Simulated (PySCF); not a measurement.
**Finite-field polarisability of Zr²⁺ (zirconium, charge +2)**

[Kr] 4d2, high-spin 3F determinant. Calculation: PySCF 2.14, in aug-cc-pVDZ-PP with ECP28MDF; scalar relativity through the core potential. Frozen: 4s2 4p6. Energy changes in a uniform field (μhartree):

```tsv
axis	F (au)	HF	MP2	CCSD	CCSD(T)
x	0.0042	-100.143	-101.129	-101.940	-101.940
x	0.0084	-401.150	-405.130	-408.479	-408.479
y	0.0042	-100.143	-101.129	-101.940	-101.940
y	0.0084	-401.150	-405.130	-408.479	-408.479
z	0.0042	-100.211	-101.198	-102.007	-102.007
z	0.0084	-402.241	-406.244	-409.538	-409.538
```

Derive α along x at CCSD(T) from the two fields.

With ΔE = −αF²/2 − γF⁴/24, α = −(16 ΔE(F) − ΔE(2F))/(6F²) = 11.55 bohr³.

And the mean polarisability at each level?

HF 11.35, MP2 11.46, CCSD 11.55, CCSD(T) 11.55 bohr³.

A double-zeta set is small for polarisabilities.
